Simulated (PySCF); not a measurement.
Symmetry of computed structures. Computed, not measured: PySCF 2.14.0, PBE0-D3(BJ)/def2-SVP geometry optimisation, gas phase. The symmetry is that of the one conformer found, every atom within 0.08 Å of its image; none is proved a minimum here. Atoms past krypton carry def2 core potentials. The geometries of the anions come from a basis without diffuse functions.

**Question.** Point group, rotor type and polarity of `[BH]` [singlet]?

**Answer.** C∞v; linear; symmetry number 1; dipole 1.60 D, along the axis.

**Question.** What symmetry has SiClH3, `[H][Si]([H])([H])Cl`?

**Answer.** C3v; prolate symmetric top; symmetry number 3; 6 operations, which sort the 5 atoms into 3 sets; dipole 1.38 D, along the axis; A, B, C = 84251, 6553, 6553 MHz.

**Question.** What symmetry has PbMe4 (`[CH3][Pb]([CH3])([CH3])[CH3]`)?

**Answer.** T; spherical top; symmetry number 12; 12 operations, which sort the 17 atoms into 3 sets; dipole forbidden by symmetry (computed 0.01 D).

**Question.** Point group, rotor type and polarity of `NB(Cl)Cl` (BCl2(NH2))?

**Answer.** C2v; asymmetric top; symmetry number 2; 4 operations, which sort the 6 atoms into 4 sets; dipole 2.98 D, along b, the twofold axis.

**Question.** What symmetry has `[CH3][SnH2][Br]` (SnH2MeBr)?

**Answer.** Cs; near-prolate asymmetric top; symmetry number 1; 2 operations, which sort the 8 atoms into 6 sets; dipole 2.96 D, in the ab plane, which is the mirror.

**Question.** Point group, rotor type and polarity of `N#[C][Pt-2]([C]#N)([C]#N)([C]#N)([C]#N)[C]#N` ([Pt(CN)6]2-)?

**Answer.** Oh; spherical top; symmetry number 24; 48 operations, which sort the 13 atoms into 3 sets; dipole about the centre of mass forbidden by symmetry (computed 0.01 D).

**Question.** What symmetry has `[CH3:1][O:2][CH:3]=[C:4]=[O:5]` with C1–O2–C3–C4 0°, H–C1–O2–C3 59° (nearest H)?

**Answer.** Cs; asymmetric top; symmetry number 1; 2 operations, which sort the 9 atoms into 8 sets; dipole 0.96 D, in the ab plane, which is the mirror; heavy atoms equivalent by symmetry: none.

**Question.** Point group, rotor type and polarity of `[OH:1][B:2]([OH:3])[c:4]1[cH:5][cH:6][c:7]([Br:8])[cH:9][cH:10]1` with H–O1–B2–O3 0°, O1–B2–O3–H 0°?

**Answer.** C2v; near-prolate asymmetric top; symmetry number 2; 4 operations, which sort the 16 atoms into 10 sets; dipole 4.38 D, along a, the twofold axis; A, B, C = 3660, 353.5, 322.3 MHz.

Timing: 8 timed runs behind this (PBE0-D3(BJ)/def2-SVP geometry optimisation; inputs of 2 to 17 atoms) took 0.68 s to 8.3 min of wall time each (median 42 s), on one thread of various Arm Neoverse and Intel Xeon processors (where recorded). Some hosts were shared with other jobs.
